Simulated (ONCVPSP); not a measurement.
Configuration tests for uranium (ONCV)

| Quantity | Value |
| --- | --- |
| Element | uranium |
| Generator | ONCVPSP 4.0.1 |
| Type | optimised norm-conserving Vanderbilt (ONCV) |
| Functional | PBE |
| Relativity | scalar-relativistic |
| Frozen core | [Xe] 4f14 5d10 |
| Valence charge | 14 |
| Reference configuration | 5f3 6s2 6p6 6d1 7s1 (charge +1) |
| Partial waves | 6s+7s: rc 2.25 bohr, ncon 4, nbas 9, qcut 6.2 1/bohr, 2 projectors; 6p: rc 1.95 bohr, ncon 5, nbas 9, qcut 4.8 1/bohr, 2 projectors, debl 1.5 Ha; 6d: rc 3.45 bohr, ncon 3, nbas 7, qcut 5.4 1/bohr, 2 projectors, debl 2.2 Ha; 5f: rc 1.35 bohr, ncon 5, nbas 8, qcut 7.8 1/bohr, 2 projectors, debl 1.3 Ha |
| Local potential | polynomial inside 1.35 bohr (lpopt 5, dvloc0 6 Ha) |
| Core correction | Teter function, fcfact 3.25, rcfact 1.45 |

Energies are relative to the spin-unpolarised reference configuration 5f3 6s2 6p6 6d1 7s1; without spin polarisation the order of configurations can differ from experiment. Not all tests gave a result: 1 of 4 tests not solved or not reliable.

```json
{"valence configuration": "5f3 6s2 6p6 6d1 7s2", "charge": "0", "ΔE all-electron (eV)": "-6.706", "error AE − PS (meV)": "+3.3"}
{"valence configuration": "5f3 6s2 6p6 6d1 7s0", "charge": "+2", "ΔE all-electron (eV)": "12.048", "error AE − PS (meV)": "-6.9"}
{"valence configuration": "5f3 6s2 6p6 6d0 7s0", "charge": "+3", "ΔE all-electron (eV)": "30.194", "error AE − PS (meV)": "-22"}
```

Levels in the configuration 5f3 6s2 6p6 6d1 7s0:

| level | all-electron (eV) | pseudo (eV) |
| --- | --- | --- |
| 5f | -16.334 | -16.344 |
| 6s | -60.958 | -60.962 |
| 6p | -36.278 | -36.274 |
| 6d | -14.180 | -14.178 |

Note: no bound ghost flagged; GHOST(+) flagged for s at 16.8 eV, p at 127.1 eV.

Time and hardware: the ONCVPSP run behind this took 5.6 s on one thread (processor not recorded).
